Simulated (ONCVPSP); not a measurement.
# Before and after: ONCV potential for einsteinium (Es)

- Element: Es
- Generator: ONCVPSP 4.0.1
- Type: optimised norm-conserving Vanderbilt (ONCV)
- Functional: PBEsol
- Relativity: scalar-relativistic
- Frozen core: [Xe] 4f14 5d10
- Valence charge: 21
- Reference configuration: 5f11 6s2 6p6 7s2
- Partial waves: 6s+7s: rc 2.05 bohr, ncon 4, nbas 7, qcut 4.5 1/bohr, 2 projectors; 6p: rc 1.55 bohr, ncon 4, nbas 7, qcut 5.2 1/bohr, 2 projectors, debl 2 Ha; d scattering state at 0.04 Ha: rc 1.95 bohr, ncon 3, nbas 7, qcut 5.5 1/bohr, 2 projectors, debl 1 Ha; 5f: rc 1.45 bohr, ncon 3, nbas 8, qcut 13 1/bohr, 1 projector
- Local potential: polynomial inside 1.35 bohr (lpopt 5, dvloc0 6 Ha)
- Core correction: Teter function, fcfact 3.75, rcfact 1.45

In the d channel the program set the typed energies aside and used 0.050, 1.050 Ha.

All-electron outer shells of the reference configuration (PBEsol, scalar-relativistic, ld1.x):

| shell | level (eV) | outermost node (bohr) | outermost maximum (bohr) |
| --- | --- | --- | --- |
| 6s | -58.25 | 0.67 | 1.17 |
| 6p | -24.59 | 0.77 | 1.43 |
| 5f | -4.56 | 0.38 | 0.84 |
| 7s | -4.04 | 1.53 | 3.25 |

Change: p: qcut 3.3.

Cutoffs: the cutoffs (Ha) at which the residual kinetic energy of the hardest occupied pseudo-wave falls to 1 and 0.1 mHa per electron; they do not see the model core or the augmentation charge, which bear on the density cutoff. Errors are all-electron minus pseudo energies relative to the spin-unpolarised reference configuration.

**Question.** What does the change do?

**Answer.** The potential gets neither clearly harder nor softer (60 Ha and 68 Ha → 60 Ha and 68 Ha); the f channel sets the loose cutoff, while the largest relative change is in p, which becomes harder; of the 4 tests that both files solve, the error grows in 0 and shrinks in 1 by more than 15 % and 0.3 meV (median size 11.1 → 9.5 meV); neither file shows a bound ghost.

```csv
quantity,base,changed
"cutoff, loose",60 Ha,60 Ha
"cutoff, tight",68 Ha,68 Ha
loose cutoff by channel,"s 9.7 Ha, p 44 Ha, f 60 Ha","s 9.7 Ha, p 54 Ha, f 60 Ha"
bound ghosts,none,none
GHOST(+) flags under 300 eV,"s at 91.4 eV, p at 222.6 eV",s at 91.4 eV
"error for 5f11 6s2 6p6 7s1, meV [ΔE 6.69 eV]",-5.0,-5.0
"error for 5f11 6s2 6p6 7s0, meV [ΔE 19.07 eV]",-13,-13
"error for 5f10 6s2 6p6 7s0, meV [ΔE 45.45 eV]",-17,-10
"error for 5f11 6s2 6p6 7s0 7p1, meV [ΔE 11.10 eV]",-8.7,-8.7
s: phases at 2.08 bohr within 0.05 rad from the reference energy up to (Ha; the scan ends near 5),2.8,2.8
p: phases at 1.58 bohr within 0.05 rad from the reference energy up to (Ha; the scan ends near 5),to the end of the scan,to the end of the scan
d: phases at 1.98 bohr within 0.05 rad from the reference energy up to (Ha; the scan ends near 5),4.1,4.1
f: phases at 1.47 bohr within 0.05 rad from the reference energy up to (Ha; the scan ends near 5),2.4,2.4
"rms error of d²Exc/dni dnj with the model core, mHa",1.59,1.60
```

Timing: of two timed runs behind this, the shorter needed 5.4 s of wall time and the longer 5.5 s, on one thread (processor not recorded).
